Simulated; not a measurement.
Gas-phase electronic energies from the program, PBE0-D4/def2-TZVP geometries. CCSD(T)/CBS is the MP2 limit (def2-TZVPP, def2-QZVPP) plus CCSD(T) − MP2 in def2-TZVPP, frozen cores. This one scheme is used for every species, atoms too. Functionals use def2-TZVPP. Open shells (•) are unrestricted, without spin–orbit coupling. Spin–orbit coupling would lower the free atoms: a little for C, O, S, Si. Each species was taken in one conformer, which may not be the lowest.

Reaction (atomization): `N[C@@H]1N[Si@@H](O)S1` → C• + 6 H• + 2 N• + O• + S• + Si•

```json
{"species": "`N[C@@H]1N[Si@@H](O)S1`", "ωB97X-V energy (Eh)": "-914.17123"}
{"species": "C•", "ωB97X-V energy (Eh)": "-37.84659"}
{"species": "H•", "ωB97X-V energy (Eh)": "-0.50049"}
{"species": "N•", "ωB97X-V energy (Eh)": "-54.58629"}
{"species": "O•", "ωB97X-V energy (Eh)": "-75.06843"}
{"species": "S•", "ωB97X-V energy (Eh)": "-398.04829"}
{"species": "Si•", "ωB97X-V energy (Eh)": "-289.31746"}
```

Question: Work out ΔE.

Answer: ΔE = 6 × (-0.50049) + 2 × (-54.58629) + (-37.84659) + (-75.06843) + (-398.04829) + (-289.31746) − (-914.17123) = 1.71494 Eh = +1076.1 kcal/mol. CCSD(T)/CBS gives +1069.9 kcal/mol.

Largest T1 diagnostic among the species: 0.012.

The D4 term adds +12.4 kcal/mol with B3LYP and +6.5 kcal/mol with PBE0; it sums over pairs of atoms, weighted by their polarisabilities, and B3LYP, whose exchange is more repulsive, gets the larger term. In def2-TZVPP, CCSD(T) changes the Hartree–Fock value by +317.9 kcal/mol (the triples alone add +21.1 kcal/mol) and MP2 changes it by +343.3 kcal/mol; breaking electron pairs costs correlation energy, which Hartree–Fock lacks.

B3LYP here is the variant with VWN-RPA as its local correlation; programs differ in this.

For atomizations the MP2-based limit and the directly extrapolated one differ by several kJ/mol either way, and by 10 to 25 for some Ge, Se and Sn compounds, so smaller differences from it don't rank the levels.

Wall times of runs on species here (12 atoms): PBE0-D4/def2-TZVPP single point, 2.7 s; wB97X-V/def2-TZVPP single point, 3.2 s; MP2/def2-QZVPP single point, 4.9 s; CCSD(T)/def2-TZVPP single point, 6.5 s; PBE0-D4/def2-TZVP relaxation, 23 s. They ran on one NVIDIA H100 GPU, with 2 threads of AMD EPYC 7R13. The hosts and some GPUs were shared, and the program was a development build.
